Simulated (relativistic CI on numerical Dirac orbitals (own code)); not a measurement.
# Calculated levels, Bk¹⁴⁺

These numbers are calculated, not measured: Dirac-Coulomb-Breit CI, orbitals from a KLI potential per configuration, QED by a radiative potential, unscaled Slater integrals (own radial code, finite nucleus).

Configuration list (outside the closed core [Xe] 4f14): 5d10 5f2 6s2 6p, 5d10 5f 6s2 6p2, 5d10 5f3 6s2, 5d10 5f2 6s 6p2, 5d10 5f2 6s2 6d, 5d10 5f4 6s, 5d10 5f 6s 6p3, 5d10 5f3 6s 6p, 5d10 6s2 6p2 6d, 5d10 5f2 6s 6p 6d, 5d10 5f 6s2 6p 6d, 5d10 5f2 6s2 6f, 5d10 5f3 6p2, 5d10 5f 6s2 6p 5g, 5d10 6s2 6p2 7s, 5d10 5f2 6s2 7s, 5d9 5f3 6s2 6p, 5d10 6s2 6p2 5g, 5d10 5f 6s2 6p 7s, 5d10 5f2 6s2 6g, 5d10 5f2 6s2 7p, 5d10 5f2 6s2 5g, 5d10 6s2 6p3, 5d10 6s 6p4, 5d10 6s 6p3 6d, 5d10 5f4 6p, 5d10 5f5, 5d10 5f4 6d, 5d10 5f2 6p3, 5d10 5f 6p4, 5d10 6s2 6p 6d2, 5d10 6s 6p2 6d2, 5d10 6s2 6d3, 5d10 6s 6p 6d3, 5d10 5f3 6s 6d, 5d10 5f3 6d2, 5d10 5f 6s2 6d2, 5d10 5f 6s 6d3. Double excitations out of closed p, d and f shells are left out; levels of such configurations are missing from the list, as are those of other unlisted configurations, and high levels can miss mixing partners. Some configurations lack a partner that the ground configuration has and come out too high, among them 5d10 5f 6s2 6p 6d, 5d10 5f 6s2 6p 5g, 5d9 5f3 6s2 6p, 5d10 5f 6s2 6p 7s.

| No. | Configuration | Term | J | E (cm⁻¹) | % | Next component (%) | Landé g | Lifetime (s) |
| --- | --- | --- | --- | --- | --- | --- | --- | --- |
| 1 | 5d10 5f 6s2 6p2 | 2F° | 5/2 | 0.0 | 36 | 32 4G° | 0.849 |  |
| 2 | 5d10 5f 6s2 6p2 | 2F° | 7/2 | 20877.8 | 31 | 17 4D° | 1.142 | 9.11e-03 |
| 3 | 5d10 5f2 6s2 6p | 4I° | 9/2 | 40159.7 | 58 | 31 2H° | 0.817 |  |
| 4 | 5d10 5f2 6s2 6p | 4G° | 5/2 | 54669.9 | 62 | 27 2F° | 0.700 | 4.12e-02 |
| 5 | 5d10 5f2 6s2 6p | 4H° | 7/2 | 55495.3 | 42 | 38 2G° | 0.819 | 1.95e-02 |
| 6 | 5d10 5f2 6s2 6p | 2D° | 3/2 | 57928.1 | 42 | 35 4F° | 0.743 | 5.07e-02 |
| 7 | 5d10 5f2 6s2 6p | 4I° | 11/2 | 61781.8 | 53 | 17 4H° | 1.002 | 4.32e-03 |
| 8 | 5d10 5f2 6s2 6p | 2G° | 9/2 | 62913.9 | 26 | 26 4H° | 1.033 | 2.35e-02 |
| 9 | 5d10 5f2 6s2 6p | 4G° | 7/2 | 65319.9 | 41 | 23 2G° | 1.039 | 5.37e-03 |
| 10 | 5d10 5f2 6s2 6p | 4F° | 5/2 | 68437.2 | 33 | 28 2D° | 1.141 | 1.27e-02 |
| 11 | 5d10 5f2 6s2 6p | 4G° | 9/2 | 71871.7 | 26 | 24 2G° | 1.063 | 1.04e-02 |
| 12 | 5d10 5f2 6s2 6p | 4G° | 11/2 | 77492.8 | 52 | 26 2H° | 1.188 | 2.08e-02 |
| 13 | 5d10 5f2 6s2 6p | 2I° | 13/2 | 77867.5 | 37 | 24 4H° | 1.099 | 1.23e-02 |
| 14 | 5d10 5f2 6s2 6p | 2F° | 7/2 | 78517.6 | 36 | 22 4D° | 1.125 | 5.59e-03 |
| 15 | 5d10 5f2 6s2 6p | 2D° | 3/2 | 80902.0 | 27 | 25 2P° | 1.278 | 1.15e-02 |
| 16 | 5d10 5f2 6s2 6p | 4D° | 1/2 | 83857.3 | 50 | 25 2P° | 0.707 | 1.90e-02 |
| 17 | 5d10 5f2 6s2 6p | 2F° | 7/2 | 87841.5 | 33 | 32 4D° | 1.198 | 3.02e-03 |
| 18 | 5d10 5f2 6s2 6p | 2F° | 5/2 | 87883.7 | 33 | 24 2D° | 1.079 | 2.65e-03 |
| 19 | 5d10 5f2 6s2 6p | 4P° | 1/2 | 87952.9 | 43 | 30 4D° | 1.683 | 1.33e-01 |
| 20 | 5d10 5f2 6s2 6p | 2H° | 9/2 | 90476.1 | 32 | 31 2G° | 1.073 | 3.05e-03 |
| 21 | 5d10 5f2 6s2 6p | 4D° | 3/2 | 92211.6 | 56 | 16 2P° | 1.218 | 1.46e-02 |
| 22 | 5d10 5f2 6s2 6p | 2K° | 13/2 | 96224.5 | 48 | 32 2I° | 1.016 | 4.13e-03 |
| 23 | 5d10 5f2 6s2 6p | 2H° | 11/2 | 96668.1 | 47 | 43 2I° | 1.021 | 9.47e-03 |
| 24 | 5d10 5f2 6s2 6p | 2P° | 3/2 | 104122.7 | 27 | 20 4S° | 1.452 | 4.57e-03 |
| 25 | 5d10 5f2 6s2 6p | 2F° | 5/2 | 105211.0 | 31 | 29 2D° | 1.135 | 3.38e-03 |
| 26 | 5d10 5f3 6s2 | 4I° | 9/2 | 110226.4 | 81 | 14 2H° | 0.763 | 1.10e-02 |
| 27 | 5d10 5f3 6s2 | 4I° | 11/2 | 121559.4 | 93 | 5 2H° | 0.971 | 9.09e-03 |
| 28 | 5d10 5f3 6s2 | 4F° | 3/2 | 129365.0 | 61 | 22 2D° | 0.622 | 3.10e-03 |
| 29 | 5d10 5f3 6s2 | 4I° | 13/2 | 131501.0 | 90 | 7 2K° | 1.093 | 1.04e-02 |
| 30 | 5d10 5f2 6s2 6p | 2P° | 1/2 | 134215.3 | 67 | 26 5d10 5f3 6s2 2P° | 0.653 | 2.03e-03 |

Energies count from the lowest computed level; ° marks odd parity; lifetimes are radiative, by E1, M1, E2, M2, E3 decay to levels of this space only; some are left blank where a channel outside the calculation adds to the decay or the decay crosses a small, uncertain gap.

The mean weight of the leading LS term, summed over parents, in these 30 levels is 46 %, and that of the leading jj configuration (from the same eigenvectors) 83 %, so jj coupling describes them better and the LS labels are nominal.

At this charge transitions that keep the count of f electrons are usually good to a few per cent. Terms inside the open d or f shell come out 10 to 20 % too wide with unscaled integrals. Levels and lines within the n = 5 or 6 shells can be off by up to 10 % or somewhat more, and those that change n by about 2 %, since core polarisation is missing. Levels that differ in their count of f electrons can be misplaced by several ten thousand cm⁻¹, since the correlation energy of f electrons is missing or only estimated; rates across such gaps can be off by orders of magnitude. The computed lowest level isn't the tabulated ground level, which NIST ASD gives as 5f2 6p °; for such ions that label comes from theory and may be the wrong one.

LS names give the leading component of a level, which can be under half, so a name can repeat, a term be missing and a line seem to break the LS rules.

Timing: the run behind this took 14 s of wall time on one thread of AMD EPYC 9R45 (Zen 5). The host was shared, so the time is rough.
